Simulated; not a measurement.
Correlation energies from several functionals, in hartree. Species: Tc2+ [Kr] 4d5; Mc [Rn] 5f14 6d10 7s2 7p3; Zn2+ [Ar] 3d10; Cr [Ar] 3d5 4s1; P3+ [Ne] 3s2. Method: non-relativistic Kohn-Sham, PBE, spin-polarised, spherical densities, point nucleus; computed with a radial shooting solver on a logarithmic mesh with Libxc functionals. Every spin shell is full or empty, so the densities are truly spherical. Functionals are evaluated on that one density, not self-consistently.

functional     Tc2+       Mc     Zn2+        Cr       P3+
PW92        -3.8597  -12.518  -2.5728   -1.9372   -1.0004
PZ          -3.8516  -12.535  -2.5683   -1.9270  -0.99837
Wigner      -2.0909  -6.1785  -1.5012   -1.1087  -0.62903
Chachiyo    -3.8028  -12.395  -2.5341   -1.9004  -0.98321
PW91        -2.2844  -8.1368  -1.4766   -1.0736  -0.49138
AM05        -3.5870  -11.885  -2.3719   -1.7754  -0.90128
OP (B88)    -1.9608  -6.3060  -1.3342  -0.96754  -0.49165
revTPSS     -2.1336  -7.6634  -1.3821   -1.0024  -0.45788
r2SCAN      -2.1135  -7.6711  -1.3716   -1.0007  -0.45128
B95         -2.5503  -9.5406  -1.6308   -1.1539  -0.53688
Tao-Mo      -2.0264  -7.4853  -1.2967  -0.92415  -0.40190

Timing: 5 timed runs behind this took 0.09 to 0.26 s of wall time each (median 0.13 s), on one thread (processor not recorded).
